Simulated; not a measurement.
Results of a calculation; reference values are marked as such.
Question: Successive ionisation energies (eV) of one element, from differences of total energies of ions in their ground configurations, starting at charge 44: 2289.9, 2371.0, 2453.2, 2536.4, 2620.6, 2705.8, 2792.0, 2879.2, 2967.3, 3056.4, 3146.5, 3237.5, 3329.4, 3753.5, 3837.4, 3921.8, 4006.8, 4092.3, 4178.3, 4264.8, 4351.9, 4439.4. Code: a radial shooting solver on a logarithmic mesh with Libxc functionals. Model: non-relativistic Kohn-Sham, LDA (Slater exchange, Perdew-Wang correlation), spin-unpolarised, spherical densities, point nucleus; relativity is left out, which matters for an element this heavy. Which element is it?

Answer: Lawrencium (Z = 103). The first species listed is Lr44+ in [Kr] 4d10 4f13, the last Lr65+ in [Kr] 4d2.

Cost: 23 timed runs behind this took 0.07 to 0.08 s of wall time each (median 0.08 s), on one thread (processor not recorded).
